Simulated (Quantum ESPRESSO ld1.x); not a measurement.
Np74+, 19 electrons, occupied as [Ar] 4d1 (not the ground configuration). All-electron calculation, Dirac Kohn-Sham, Engel-Vosko exchange with Perdew-Wang LDA correlation, spin-unpolarised, spherical densities, point nucleus; open shells are shared between the two j in proportion to 2j + 1. Program: ld1.x of Quantum ESPRESSO 7.5.

Radial electron density D(r) = 4 pi r^2 rho(r):

| r (bohr) | D(r) (e/bohr) |
|---|---|
| 0.00122 | 31.65 |
| 0.001376 | 36.65 |
| 0.001539 | 41.89 |
| 0.001735 | 48.15 |
| 0.001941 | 54.60 |
| 0.002188 | 62.15 |
| 0.002467 | 70.34 |
| 0.00276 | 78.48 |
| 0.003112 | 87.63 |
| 0.00348 | 96.41 |
| 0.003924 | 105.9 |
| 0.004424 | 115.1 |
| 0.004949 | 123.1 |
| 0.00558 | 130.8 |
| 0.006241 | 136.7 |
| 0.007037 | 141.4 |
| 0.007934 | 144.0 |
| 0.008874 | 144.4 |
| 0.01001 | 142.8 |
| 0.01119 | 139.6 |
| 0.01262 | 135.0 |
| 0.01411 | 130.6 |
| 0.01591 | 126.7 |
| 0.01794 | 125.0 |
| 0.02007 | 126.2 |
| 0.02263 | 131.2 |
| 0.02531 | 138.9 |
| 0.02854 | 149.1 |
| 0.03217 | 158.9 |
| 0.03599 | 164.9 |
| 0.04058 | 165.2 |
| 0.04538 | 157.9 |
| 0.05117 | 142.0 |
| 0.05723 | 121.9 |
| 0.06453 | 98.98 |
| 0.07276 | 80.04 |
| 0.08138 | 69.64 |
| 0.09176 | 67.22 |
| 0.1026 | 70.60 |
| 0.1157 | 74.99 |
| 0.1305 | 74.66 |
| 0.1459 | 67.60 |
| 0.1645 | 53.99 |
| 0.184 | 39.20 |
| 0.2075 | 25.23 |
| 0.234 | 15.38 |
| 0.2617 | 9.713 |
| 0.2951 | 6.046 |
| 0.33 | 3.767 |
| 0.3721 | 2.028 |
| 0.4162 | 0.9634 |
| 0.4693 | 0.3458 |
| 0.5291 | 0.09442 |
| 0.5918 | 0.02132 |
| 0.6672 | 0.003113 |
| 0.7463 | 0.0003673 |

D(r) has 3 maxima, at r = 0.00859, 0.0384, 0.122 bohr, and minima at 0.0181, 0.0896 bohr, inside which lie 2.10, 10.62 electrons.

The calculation behind this took 0.75 s of wall time on one thread of Intel Xeon at 2.6 GHz. The host was shared with other jobs.
